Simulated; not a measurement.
Values are calculated unless marked as measured or tabulated.
Isoelectronic series with 12 electrons, each ion in its NIST ground configuration. Code: a radial shooting solver on a logarithmic mesh with Libxc functionals. Model: scalar-relativistic Kohn-Sham, SCAN, spin-polarised, spherical densities, finite nucleus; meta-GGA in the generalised Kohn-Sham scheme; Fermi nuclear charge, rms radius of each element as measured or else 0.836 A^(1/3) + 0.57 fm. Total energies (hartree) and orbital eigenvalues (hartree):

ion,configuration,E (hartree),3s,2p,2s,1s
Gd52+,[Ne] 3s2,-8407.3517,-179.5476,-408.0625,-440.3940,-1987.039
Hf60+,[Ne] 3s2,-10895.8809,-239.4478,-536.3242,-585.0868,-2584.976
Hg68+,[Ne] 3s2,-13786.4918,-310.1255,-683.8941,-757.1477,-3284.628
Ra76+,[Ne] 3s2,-17127.0298,-393.0200,-851.6830,-961.1542,-4100.353
Cm84+,[Ne] 3s2,-20983.9135,-490.1488,-1040.737,-1203.664,-5052.530

Time and hardware: 5 timed runs behind this took 0.09 s of wall time each, on one thread (processor not recorded).
